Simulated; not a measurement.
The numbers below are computed, except where a source is named.
All-electron atom: Pb+ in [Xe] 4f14 5d9 6s2 6p2 (not the ground configuration).

Code: a radial shooting solver on a logarithmic mesh with Libxc functionals. Model: non-relativistic Kohn-Sham, XLYP, spin-polarised, spherical densities, point nucleus; open shells are filled with parallel spins first (spin-orbit coupling, left out, can overturn this in heavy ions); relativity is left out, which matters for an element this heavy.

Energy parts (eV):
total: -531395.39
kinetic: 531291.36
electron-nucleus: -1263428.54
Hartree: 210648.90
exchange-correlation: -9907.11

Orbitals (lengths in bohr, moments of r in powers of bohr):
orbital,occ.,eigenvalue (eV),<r^4>,<r>,<1/r>
1s up,1,-79020.67,5.217e-07,0.01846,81.45
1s down,1,-79020.64,5.217e-07,0.01846,81.45
2s up,1,-13325.13,0.00008339,0.07761,19.21
2s down,1,-13325.00,0.00008339,0.07761,19.21
2p up,3,-12832.70,0.00005208,0.06555,19.25
2p down,3,-12832.59,0.00005208,0.06555,19.25
3s up,1,-3186.791,0.002798,0.1952,7.471
3s down,1,-3186.724,0.002797,0.1952,7.471
3p up,3,-2952.428,0.002461,0.1858,7.429
3p down,3,-2952.357,0.002461,0.1858,7.429
3d up,5,-2514.883,0.001621,0.1619,7.365
3d down,5,-2514.782,0.001620,0.1619,7.365
4s up,1,-715.8020,0.06019,0.4267,3.293
4s down,1,-715.6799,0.06016,0.4267,3.292
4p up,3,-612.9455,0.06413,0.4294,3.208
4p down,3,-612.8139,0.06409,0.4294,3.208
4d up,5,-423.0368,0.07346,0.4337,3.033
4d down,5,-422.8821,0.07338,0.4336,3.033
4f up,7,-165.7716,0.1061,0.4441,2.721
4f down,7,-165.5891,0.1056,0.4438,2.722
5s up,1,-128.0527,1.436,0.9454,1.411
5s down,1,-127.2459,1.433,0.9448,1.412
5p up,3,-93.3839,1.969,1.013,1.306
5p down,3,-92.5473,1.963,1.012,1.307
5d up,5,-37.0812,5.367,1.249,1.046
5d down,4,-36.1704,5.300,1.246,1.048
6s up,1,-18.6923,64.33,2.418,0.5226
6s down,1,-17.4868,67.28,2.431,0.5218
6p up,2,-11.6939,139.2,2.894,0.4333
6p down,0,-10.5828,159.0,2.968,0.4244

The highest occupied level is 6p up at -11.694 eV. Spin moment in Bohr magnetons: 3. The density falls to 0.001 e/bohr^3 at r = 4.50 bohr. Virial ratio -V/T = 2.00020. The spin density at the nucleus is -0.7584 e/bohr^3 (1s -0.0891, 2s -0.0942, 3s -0.0683, 4s 0.1230, 5s -0.5258, 6s -0.1041). Summed over all electrons, <r^2> = 65.05 bohr^2, which gives a Langevin (diamagnetic) susceptibility term of -51.5 x 10^-6 cm^3/mol.

Timing: the run behind this took 0.29 s on one thread (processor not recorded).
